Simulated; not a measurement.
Cm+, 95 electrons, occupied as [Rn] 5f6.5 7s1.5 7p1 (fractional occupations, a model configuration). All-electron calculation, Dirac Kohn-Sham, BLYP, spin-unpolarised, spherical densities, finite nucleus; open shells fill j = l - 1/2 first; Fermi nuclear charge, rms radius 5.8153 fm. Program: a radial shooting solver on a logarithmic mesh with Libxc functionals.

Radial electron density D(r) = 4 pi r^2 rho(r):

```
   r/bohr * D(r) (the largest magnitude, 187, reaches the edge; | marks zero)
0.0008551 |      *
 0.001187 |          *
 0.001635 |              *
 0.002269 |                     *
  0.00315 |                            *
 0.004338 |                                    *
 0.006022 |                                          *
  0.00836 |                                            *
  0.01151 |                                          *
  0.01598 |                                      *
  0.02219 |                                         *
  0.03055 |                                                  *
  0.04241 |                                                      *
  0.05888 |                                              *
  0.08108 |                                              *
   0.1126 |                                                     *
   0.1563 |                                        *
   0.2152 |                                  *
   0.2987 |                                      *
   0.4147 |                    *
   0.5711 |             *
   0.7927 |         *
      1.1 |     *
    1.515 |  *
    2.104 |*
     2.92 *
    4.022 *
    5.583 *
     7.75 *
    10.67 *
```

D(r) has 4 maxima, at r = 0.00810, 0.0395, 0.111, 0.271 bohr, and minima at 0.0170, 0.0696, 0.195 bohr, inside which lie 2.10, 10.85, 30.23 electrons.

Run time: the run behind this took 0.19 s of wall time on one thread of Arm Neoverse V2. The host was shared with other jobs.
